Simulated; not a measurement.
```xyz
14

Si    0.927   -0.729    1.546
C     0.924    0.605    0.208
C     0.160    0.245   -1.048
Si   -1.710    0.024   -0.849
Cl    0.361    1.540   -2.298
H     1.237   -2.053    0.943
H     1.972   -0.393    2.547
H    -0.387   -0.814    2.233
H     0.529    1.528    0.644
H     1.971    0.806   -0.045
H     0.585   -0.650   -1.509
H    -2.269    1.251   -0.230
H    -1.980   -1.142    0.036
H    -2.321   -0.219   -2.178
```

The species carries charge 0 and has multiplicity 1.

Question: List the PBE/def2-TZVPP orbital energies in eV. (Estimate.)

Answer: Computed: Occupied: -2738.88, -1779.67, -1779.67, -270.69, -269.36, -249.42, -190.19, -189.91, -189.91, -137.45, -137.44, -94.18, -94.17, -94.17, -94.17, -94.16, -94.16, -21.43, -18.57, -15.51, -13.43, -13.01, -11.33, -10.85, -10.18, -9.15, -8.55, -8.43, -8.39, -8.30, -7.91, -7.09, -6.75. Lowest empty: -1.11, -0.44, 0.03, 0.28, 0.47, 0.57, 0.75, 0.84.
